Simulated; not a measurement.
Reactions of CH$_{3}$AlClFO (`O[CH2][Al]([F])[Cl]`).

Isolated molecules relaxed with PBE0-D4/def2-TZVP; ΔE leaves out vibrations. CCSD(T)/CBS adds triple-zeta CCSD(T) − MP2 to the extrapolated MP2 energy (def2 sets, frozen cores). This one scheme is used for every species, atoms too. DFT in def2-TZVPP. No spin–orbit coupling; open shells (•) take unrestricted orbitals. Spin–orbit coupling would lower the free atoms: a little for Al, C, Cl, F, O. Elements past krypton have def2 core potentials. For Br, Ga, Sb, Se outer-core shells are correlated without core-valence functions, so the limit isn't a true one: a few kJ/mol of doubt a bond, and 10 to 20 or more in all where bonds break to atoms. Scalar relativity is left out up to krypton. One conformer a species, not always the lowest.

| reaction | CCSD(T)/CBS(def2) (kJ/mol) |
| --- | --- |
| `O[CH2][Al]([F])[Cl]` → Al• + C• + Cl• + F• + 3 H• + O• | 2994 |
| `O[CH2][Al]([F])[Cl]` + `CSC[SiH2]O` → `C[S][Al]([F])[Cl]` + `OCC[SiH2]O` | -144 |
| `O[CH2][Al]([F])[Cl]` + `C#[C][GaH][CH3]` → `C#[C][Al]([F])[Cl]` + `[CH3][GaH][CH2]O` | -6 |
| `O[CH2][Al]([F])[Cl]` + `CB(S)O[SiH3]` → `[CH3][Al]([F])[CH2]O` + `[SiH3]OB(S)Cl` | 88 |
| `O[CH2][Al]([F])[Cl]` + `OC([SiH3])Br` → `O[CH2][Al]([OH])[Cl]` + `FC([SiH3])Br` | ? |
| `O[CH2][Al]([F])[Cl]` + `C=CCO` → `C=C[CH2][Al]([F])[Cl]` + `OCO` | -67 |
| `O[CH2][Al]([F])[Cl]` + `O=C=N[SiH2]F` → `O=C=[N][Al]([F])[Cl]` + `OC[SiH2]F` | -41 |
| `O[CH2][Al]([F])[Cl]` + `O[Si](O)(O)O` → `O[Si](O)(O)[O][Al]([F])[Cl]` + CH₃OH | ? |
| `O[CH2][Al]([F])[Cl]` + H₂Se → `[F][Al]([Cl])[SeH]` + CH₃OH | -139 |
| `O[CH2][Al]([F])[Cl]` + `[CH3][SbH][SiH3]` → `[F][Al]([SiH3])[Cl]` + `[CH3][SbH][CH2]O` | ? |

Problem. Fill in the missing values. (Best estimate.)

Solution. The calculation gave: `O[CH2][Al]([F])[Cl]` + `OC([SiH3])Br` → `O[CH2][Al]([OH])[Cl]` + `FC([SiH3])Br`: +60.6 kJ/mol; `O[CH2][Al]([F])[Cl]` + `O[Si](O)(O)O` → `O[Si](O)(O)[O][Al]([F])[Cl]` + CH₃OH: -174.7 kJ/mol; `O[CH2][Al]([F])[Cl]` + `[CH3][SbH][SiH3]` → `[F][Al]([SiH3])[Cl]` + `[CH3][SbH][CH2]O`: +32.3 kJ/mol.

Largest T1 diagnostic: 0.018, for Al•.

Wall times of runs on species here (3 to 13 atoms): PBE0-D4/def2-TZVPP single point (27 runs), 0.56 to 15 s each on 2 to 4 threads; PBE0-D4/def2-TZVP relaxation (27 runs), 3.7 s to 4.9 min each on 2 to 4 threads, plus one NVIDIA H100 GPU for one of the runs; CCSD(T)/def2-TZVPP single point (27 runs), 1.4 s to 4.8 min each on 2 to 4 threads, plus one NVIDIA H100 GPU for 2 of the runs; PBE0-D4/def2-TZVP vibrational analysis (21 runs), 4.5 s to 4.1 min each on 2 to 4 threads, plus one NVIDIA H100 GPU for one of the runs. They ran on various AMD EPYC, Arm Neoverse and Intel Xeon processors (where recorded). Some hosts and some GPUs were shared with other jobs. The program was a development build.
